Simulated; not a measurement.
Reaction (substitution at a C–Si bond): `CO[Si](C)(N)Cl` + `[NH2][Al]([OH])[SiH3]` → `C[O][Al]([NH2])[SiH3]` + `CO[SiH](N)Cl`

Gas-phase electronic energies from the program, PBE0-D4/def2-TZVP geometries. CCSD(T)/CBS adds triple-zeta CCSD(T) − MP2 to the extrapolated MP2 energy (def2 sets, frozen cores). DFT in def2-TZVPP. B3LYP here is the variant with VWN-RPA as its local correlation; programs differ in this. One conformer a species, not always the lowest.

`CO[Si](C)(N)Cl`:

Z-matrix (Å, degrees):
```
C
O 1 1.411
H 1 1.095 2 111.4
H 1 1.094 2 110.7 3 -121.1
H 1 1.091 2 108.2 3 119.8
Si 2 1.631 1 124.3 3 46.2
N 6 1.702 2 111.9 1 -53.1
C 6 1.846 2 105.4 1 179.5
Cl 6 2.070 2 109.8 1 61.2
H 7 1.004 6 121.9 2 129.6
H 7 1.006 6 123.0 2 -67.9
H 8 1.092 6 110.7 2 -54.7
H 8 1.091 6 110.6 2 -175.3
H 8 1.093 6 110.2 2 64.8
```

`[NH2][Al]([OH])[SiH3]`:

Cartesian coordinates in Å:
```
N -0.466 -1.147 1.648
Al 0.229 0.121 0.641
O 1.222 1.249 1.433
Si -0.237 0.211 -1.759
H -0.316 -1.245 2.640
H -1.070 -1.877 1.308
H 1.653 1.979 0.995
H -0.888 1.497 -2.144
H -1.141 -0.891 -2.195
H 1.013 0.104 -2.566
```

`C[O][Al]([NH2])[SiH3]`:

Cartesian coordinates in Å:
```
C 0.503 1.133 -2.002
O 0.916 0.066 -1.205
Al 0.388 -0.599 0.256
N 1.278 -1.992 0.866
Si -1.524 0.334 1.462
H -0.367 1.662 -1.588
H 1.314 1.861 -2.113
H 0.232 0.777 -3.002
H 2.071 -2.417 0.414
H 1.059 -2.473 1.723
H -1.809 -0.413 2.720
H -1.296 1.760 1.835
H -2.765 0.299 0.635
```

`CO[SiH](N)Cl`:

Cartesian coordinates in Å:
```
C 1.048 1.451 0.683
O 0.793 0.263 -0.035
Si -0.687 -0.398 -0.216
N -0.655 -1.850 -1.080
Cl -1.432 -0.794 1.662
H 0.849 1.315 1.751
H 0.436 2.282 0.315
H 2.099 1.708 0.550
H -1.586 0.569 -0.883
H -0.560 -1.849 -2.082
H -0.304 -2.697 -0.665
```

Q: Is it downhill or uphill in electronic energy at CCSD(T)/CBS, and by how much? (An estimate is asked.)

A: Computed: Uphill: ΔE = +28.2 kcal/mol.

Q: What do these levels give: B3LYP-D4, ωB97M-V, SCS-MP2/def2-TZVPP, CCSD(T)/def2-TZVPP, HF/def2-QZVPP, MP2/CBS(def2)? (Best estimate.)

A: Computed: B3LYP-D4 26.1, ωB97M-V 27.8, SCS-MP2/def2-TZVPP 26.7, CCSD(T)/def2-TZVPP 27.2, HF/def2-QZVPP 23.0, MP2/CBS(def2) 30.0 kcal/mol.

Largest T1 diagnostic among the species: 0.013.

In def2-TZVPP, CCSD(T) changes the Hartree–Fock value by +4.1 kcal/mol (the triples alone add +0.4 kcal/mol) and MP2 changes it by +5.9 kcal/mol. The D4 term adds +1.2 kcal/mol with B3LYP and +0.6 kcal/mol with PBE0; it sums over pairs of atoms, weighted by their polarisabilities, and B3LYP, whose exchange is more repulsive, gets the larger term.

Wall-clock times of runs on species here (10 to 14 atoms): PBE0-D4/def2-TZVPP single point (4 runs), 2.5 to 4.1 s each on 2 to 4 threads, plus one NVIDIA H100 GPU for one of the runs; B97M-V/def2-TZVPP single point (2 runs), 9 to 13 s each on 2 to 4 threads; PBE0-D4/def2-TZVP relaxation (4 runs), 41 s to 2 min each on 2 to 4 threads, plus one NVIDIA H100 GPU for one of the runs; PBE0-D4/def2-TZVP vibrational analysis (2 runs), 2.7 to 2.8 min each on 2 to 4 threads. They ran on AMD EPYC 7R13 or Arm Neoverse V1. The hosts and some GPUs were shared, so the times are rough. The program was a development build.
